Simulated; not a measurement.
A nudged elastic band was laid between two geometries of H4OSeSn (7 atoms, charge 0, multiplicity 1).

These are results of RKS PBE0-D4/def2-SVP, not measurements.

| Item | Value |
| --- | --- |
| movable images | 7 |
| climbing image | yes |
| spring | 5.0 eV/Å² |
| optimiser | quadratic models (default) |
| start path | through a guess of the saddle point |
| force threshold | 0.03 eV/Å |
| iteration limit | 60 |
| end points | relaxed |

Initial state:

```xyz
7
Properties=species:S:1:pos:R:3
O -1.732 -0.248 -0.693
Sn -0.076 0.648 -0.057
Se 1.897 -0.937 -0.297
H -1.682 -1.206 -0.593
H 0.123 1.969 -1.117
H -0.256 1.050 1.598
H 1.787 -1.345 1.113
```

Final state:

```xyz
7
Properties=species:S:1:pos:R:3
O -1.707 -0.447 -0.232
Sn -0.067 0.648 0.013
Se 2.002 -0.806 -0.215
H -1.655 -1.012 -1.012
H 0.058 1.826 -1.225
H -0.260 1.251 1.596
H 1.688 -1.528 1.028
```

**Question.** What changes between the two ends?

**Answer.** No bond is made or broken. The dihedral H4–O1–Sn2–Se3 goes from 28 to -48°.

**Question.** What energy profile does the band end with?

**Answer.** The forces met the threshold. The highest image is number 4 of 0 to 8, 0.071 eV above the first end and 0.090 eV above the last; the last end lies 0.019 eV below the first. A vibrational analysis at the climbing image gives one clearly imaginary mode, 87i cm⁻¹: a first-order saddle point.

```json
{"image": "0", "path coordinate (Å)": "0.00", "energy (eV)": "0.000", "dihedral H4–O1–Sn2–Se3 (°)": "28"}
{"image": "1", "path coordinate (Å)": "0.46", "energy (eV)": "0.009", "dihedral H4–O1–Sn2–Se3 (°)": "65"}
{"image": "2", "path coordinate (Å)": "0.92", "energy (eV)": "0.039", "dihedral H4–O1–Sn2–Se3 (°)": "103"}
{"image": "3", "path coordinate (Å)": "1.37", "energy (eV)": "0.065", "dihedral H4–O1–Sn2–Se3 (°)": "148"}
{"image": "4", "path coordinate (Å)": "1.83", "energy (eV)": "0.071", "dihedral H4–O1–Sn2–Se3 (°)": "-173"}
{"image": "5", "path coordinate (Å)": "2.21", "energy (eV)": "0.063", "dihedral H4–O1–Sn2–Se3 (°)": "-139"}
{"image": "6", "path coordinate (Å)": "2.58", "energy (eV)": "0.026", "dihedral H4–O1–Sn2–Se3 (°)": "-103"}
{"image": "7", "path coordinate (Å)": "2.96", "energy (eV)": "-0.009", "dihedral H4–O1–Sn2–Se3 (°)": "-71"}
{"image": "8", "path coordinate (Å)": "3.33", "energy (eV)": "-0.019", "dihedral H4–O1–Sn2–Se3 (°)": "-48"}
```

**Question.** What is the geometry of the highest image?

**Answer.** 
```xyz
7
Properties=species:S:1:pos:R:3:forces:R:3
O -1.415 -0.799 -0.602 -0.01 0.01 0.00
Sn -0.020 0.507 -0.045 0.00 0.00 0.00
Se 2.172 -0.735 -0.192 0.00 0.00 0.00
H -2.286 -0.392 -0.684 0.01 -0.01 0.00
H 0.041 1.803 -1.166 0.00 0.00 0.00
H -0.337 0.989 1.571 0.00 0.00 0.00
H 1.904 -1.441 1.071 0.00 0.00 0.00
```

**Question.** What are the harmonic wavenumbers there?

**Answer.** 87i, 118, 135, 252, 367, 531, 612, 630, 662, 696, 836, 1921, 1935, 2455, 3883 cm⁻¹.

The run took 7.3 min on 2 threads of Intel(R) Xeon(R) Platinum 8375C CPU @ 2.90GHz (Ice Lake), on a shared host, peak memory 0.23 GiB.
